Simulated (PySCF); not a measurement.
Order these species by their calculated properties.

Species are written as SMILES; each is one conformer at its optimised geometry, gas phase, non-relativistic unless stated; the electronic structure was computed with PySCF and density fitting.

Dipoles, sizes and rotational constants follow the conformer. The torsions of the flexible species, by atom-mapped SMILES:
- `[CH3:1][CH:2]=[C:3]=[CH:4][CH:5]1[CH2:6][CH2:7][CH2:8]1`: C3–C4–C5–C6 129°
- `[CH3:1][C:2](=[O:3])[c:4]1[cH:5][cH:6][s:7][c:8]1[C:9](=[O:10])[F:11]`: C1–C2–C4–C5 93°, S7–C8–C9–O10 3°
- `[CH:1]#[C:2][C@@H:3]([Cl:4])[SiH2:5][Si@H:6]([Cl:7])[O:8][CH3:9]`: C2–C3–Si5–Si6 -174°, C3–Si5–Si6–Cl7 -67°, Si5–Si6–O8–C9 171°
- `[CH3:1][CH2:2][CH2:3][O:4][S:5]([CH3:6])(=[O:7])=[O:8]`: C1–C2–C3–O4 -58°, C2–C3–O4–S5 -64°, C3–O4–S5–C6 -149°
- `[CH3:1][C:2]([CH3:3])([CH3:4])[S:5](=[O:6])(=[O:7])[OH:8]`: C1–C2–S5–O6 52°, H–O8–S5–C2 124°
- `[CH3:1][O:2][CH2:3][C@@H:4]([CH3:5])[C@H:6]1[C@H:7]([F:8])[C@@H:9]1[F:10]`: C1–O2–C3–C4 175°, O2–C3–C4–C5 167°, C3–C4–C6–C7 73°
- `[CH2:1]=[C:2]([CH:3]=[O:4])[Si@H:5]([SiH3:6])[SiH2:7][CH:8]=[O:9]`: C1–C2–C3–O4 -166°, C1–C2–Si5–Si6 -90°, C2–Si5–Si7–C8 89°, Si5–Si7–C8–O9 19°
- `[CH3:1][C:2](=[O:3])[c:4]1[cH:5][cH:6][c:7]([C:8](=[O:9])[F:10])[s:11]1`: C1–C2–C4–C5 180°, C6–C7–C8–O9 0°

The conformers of `[SiH3][C@@H]1CC[C@@H]2[SiH2]O[SiH2][C@H]12`, `C#CC1CCCCC1` and `CC(=O)[C@@H]1[SiH2][SiH2][SiH2]C1=O` aren't listed.

Problem. Rank by dipole moment, highest first (PBE0/pcSseg-1 at GFN2-xTB geometries).
A. `C#C[C@@H](Cl)[SiH2][Si@H](Cl)OC`
B. `COC[C@@H](C)[C@H]1[C@H](F)[C@@H]1F`
C. `CC(=O)C1=C(C(=O)F)SC=C1`
D. `CC=C=CC1CCC1`
E. `CCCOS(C)(=O)=O`
F. `S(=O)(=O)(C(C)(C)C)O`
G. `C=C(C=O)[Si@H]([SiH3])[SiH2]C=O`

Solution. C (5.08 D), F (3.79 D), B (3.62 D), G (3.26 D), E (2.97 D), A (1.89 D), D (0.31 D).

Problem. Give the two extremes of that set in atomic units.

Solution. `CC=C=CC1CCC1`: 0.12 au; `CC(=O)c1ccsc1C(=O)F`: 2.00 au.

Problem. Rank by HOMO–LUMO gap, lowest first (PBE0/pcSseg-1 at GFN2-xTB geometries).
A. `[SiH3][C@@H]1CC[C@@H]2[SiH2]O[SiH2][C@H]12`
B. `CC(C)(C)S(=O)(=O)O`
C. `CS(=O)(=O)OCCC`
D. `C#CC1CCCCC1`
E. `[C@@H]([SiH2][Si@@H](OC)Cl)(Cl)C#C`
F. `CC(=O)c1ccsc1C(=O)F`
G. `CC(=O)C1=CC=C(C(=O)F)S1`

Solution. G (5.01 eV), F (5.42 eV), E (6.93 eV), A (8.08 eV), D (8.90 eV), B (9.42 eV), C (9.82 eV).

Problem. Rank by HOMO energy, highest first (PBE0/pcSseg-1 at GFN2-xTB geometries).
A. `c1(C(=O)C)ccsc1C(F)=O`
B. `C#CC1CCCCC1`
C. `CC(=O)[C@@H]1[SiH2][SiH2][SiH2]C1=O`
D. `C1C(CC1)C=C=CC`
E. `CC(C)(C)S(=O)(=O)O`

Solution. C (-6.83 eV), D (-7.02 eV), B (-7.57 eV), A (-7.83 eV), E (-8.71 eV).

Problem. Rank by smallest rotational constant, highest first (GFN2-xTB).
A. `C=C(C=O)[Si@H]([SiH3])[SiH2]C=O`
B. `CCCOS(C)(=O)=O`
C. `CC(=O)c1ccsc1C(=O)F`
D. `C#C[C@@H](Cl)[SiH2][Si@H](Cl)OC`
E. `CC(C)(C)S(=O)(=O)O`

Solution. E (1.588 GHz), B (1.176 GHz), A (0.699 GHz), C (0.612 GHz), D (0.388 GHz).

Problem. By how much do the two ends of that ranking differ?

Solution. By 1.200 GHz, between `CC(C)(C)S(=O)(=O)O` and `C#C[C@@H](Cl)[SiH2][Si@H](Cl)OC`.

Cost: 11 timed runs behind this (PBE0/pcSseg-1 NMR shielding; inputs of 16 to 23 atoms) needed 24 s to 3.1 min of wall time each (median 64 s), on one thread of various Arm Neoverse and Intel Xeon processors (where recorded). Some hosts were shared, so the times are rough.
